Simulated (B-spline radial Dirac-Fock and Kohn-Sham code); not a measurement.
Form factor and incoherent scattering function of Fr²²⁺

System: francium as Fr²²⁺, [Kr] 4d10 4f14 5s2 5p3.

The computed values come from a B-spline atomic structure program: Dirac-Fock orbitals of the configuration average with a finite nucleus. f₀ is the Fourier transform of the spherical electron density, S the Waller-Hartree incoherent function, and s = sin θ/λ. The electron scattering factor follows from the Mott-Bethe formula f_e = 0.023934 Å⁻¹·(Z − f₀)/s².

```csv
s (Å⁻¹),f₀,S,f_e (Å)
0,65.000,0.000,–
0.08,64.583,0.369,83.834
0.1,64.350,0.572,54.210
0.12,64.069,0.817,38.114
0.13,63.909,0.954,32.701
0.16,63.362,1.420,22.100
0.18,62.941,1.773,17.773
0.21,62.229,2.359,13.444
0.25,61.141,3.231,9.903
0.29,59.911,4.183,7.709
0.34,58.206,5.451,5.962
0.4,55.964,7.035,4.643
0.47,53.166,8.906,3.666
0.55,49.847,11.011,2.940
0.64,46.111,13.291,2.389
0.74,42.111,15.693,1.962
0.87,37.326,18.608,1.571
1.02,32.508,21.696,1.254
1.19,27.963,24.878,0.998
1.39,23.739,28.259,0.784
1.62,20.145,31.774,0.610
1.89,17.249,35.523,0.467
2.21,15.010,39.481,0.353
```

f₀ starts at the number of electrons, 65, and has fallen to half at s ≈ 1.02 Å⁻¹. The sum of ⟨r²⟩ over the electrons is 8.903 bohr². For an ion f_e diverges as s goes to zero, because of the net charge.
